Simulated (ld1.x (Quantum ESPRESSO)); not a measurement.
**promethium (Pm) PAW: all-electron and pseudo phase curves**

promethium (Pm), PAW, made with ld1.x (Quantum ESPRESSO) 7.5 (PBEsol, scalar-relativistic). Core [Kr] 4d10, reference 4f5 5s2 5p6 5d1 6s1 6p0. Waves: 5s (bound): rcut 2.25, rcutus 2.60 bohr; 6s (bound): rcut 2.25, rcutus 2.60 bohr; 5p (bound): rcut 2.60, rcutus 3.20 bohr; 6p (bound, empty): rcut 2.60, rcutus 3.20 bohr; 5d (bound): rcut 2.70, rcutus 3.50 bohr; 5d channel at 0.35 Ry: rcut 2.70, rcutus 3.50 bohr; 4f (bound): rcut 0.75, rcutus 1.00 bohr; 4f channel at 2.9 Ry: rcut 0.75, rcutus 1.00 bohr. Local part: all-electron potential smoothed inside 1.30 bohr (lloc = -1). Core correction: Bessel-smoothed model core inside 0.90 bohr. Augmentation charge: GAUSS, radius 0.70 bohr.

The phase is arctan(r·u′/u) with u = r·R(r), unwrapped; energies in Ry, scanned from -5 to 5 Ry. A pole is an energy at which the radial function vanishes at the test radius. The pseudo phase is shifted by a multiple of π to meet the all-electron one at the reference energy, and phase errors are pseudo minus all-electron; the curves can meet again beyond the range given. Levels narrower than the energy grid can be missing from the lists of poles. Where the grid stepped over a known ghost or core level, its pole and its step of π were put in at the level’s energy.

```tsv
channel	radius (bohr)	reference energy (Ry)	poles, all-electron	poles, pseudo	unbroken range about the reference energy with phases within 0.05 rad	phase error 1 Ry above the reference energy (rad)
s	3.79	-0.23	-2.98, 0.94	-2.98, 1.00	-3.0 to 1.9	+0.010
p	3.79	-0.08	-1.55, 1.75	-1.55, -0.55, 0.57, 4.93	-0.3 to 0.1	-0.538
d	3.79	-0.09	0.27, 3.30	-1.16, 0.27, 3.57	-1.1 to 1.4	+0.001
f	3.79	-0.08	-0.06, 2.15	-0.06, 2.15	the whole range	-0.000
```

Note: ghost state, extra bound levels that the all-electron valence spectrum of the same l lacks: d at -15.8 eV (s, p not tested). A true bound ghost makes a file unfit for plane-wave use. Its overlap operator is not positive definite in a basis up to 400 Ry (lowest eigenvalue s -0.07, p -0.92), so the file is unfit for use: the generalised eigenproblem breaks down once the basis is large enough, and its test numbers describe a broken file.

Phases in the s channel:

| E (Ry) | all-electron | pseudo |
| --- | --- | --- |
| -5.00 | 1.446 | 1.446 |
| -4.48 | 1.438 | 1.438 |
| -3.96 | 1.427 | 1.427 |
| -3.44 | 1.413 | 1.413 |
| -2.92 | -1.716 | -1.716 |
| -2.40 | -1.759 | -1.759 |
| -1.88 | -1.794 | -1.794 |
| -1.36 | -1.854 | -1.853 |
| -0.84 | -1.995 | -1.993 |
| -0.32 | -2.727 | -2.727 |
| 0.20 | -4.388 | -4.383 |
| 0.72 | -4.661 | -4.651 |
| 1.24 | -4.768 | -4.750 |
| 1.76 | -4.860 | -4.820 |
| 2.28 | -5.015 | -4.898 |
| 2.80 | -5.715 | -5.034 |
| 3.32 | -7.394 | -5.449 |
| 3.84 | -7.674 | -6.944 |
| 4.36 | -7.766 | -7.517 |
| 4.88 | -7.816 | -7.670 |

The calculation behind this took 6.7 s on one thread (processor not recorded).
